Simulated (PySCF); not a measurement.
## How methods differ on the excitation energy of At²⁺

At²⁺ [Xe] 4f14 5d10 6s2 6p3 (4S) → At²⁺ [Xe] 4f14 5d10 6s1 6p4 (4P), as a difference of total energies. All numbers are calculated (PySCF 2.14, a scalar-relativistic core potential, in aug-cc-pwCVDZ-PP with ECP60MDF (6s5p4d1f, 48 functions)). Correlated levels: valence: 5s2 5p6 5d10 frozen; valence and next inner shell: nothing frozen outside the core potential. The calculations carry no spin-orbit coupling.

```csv
method,excitation energy (eV)
UHF,13.731
LDA,14.317
PBE,14.145
PBE0,14.105
r2SCAN,14.051
PBEsol,14.216
BP86,14.123
MN15,14.715
HSE06,14.092
MP2 (valence),13.583
SCS-MP2 (valence),13.551
MP2 (valence and next inner shell),14.116
SCS-MP2 (valence and next inner shell),13.997
```

How much does correlation contribute at MP2 (valence and next inner shell)?

14.116 − (13.731) = 0.385 eV, measured against UHF.

Spin-orbit coupling is strong in these open shells (close to jj coupling). The scalar numbers leave it out and a first-order estimate fails, so it can dominate the gap to the real levels.
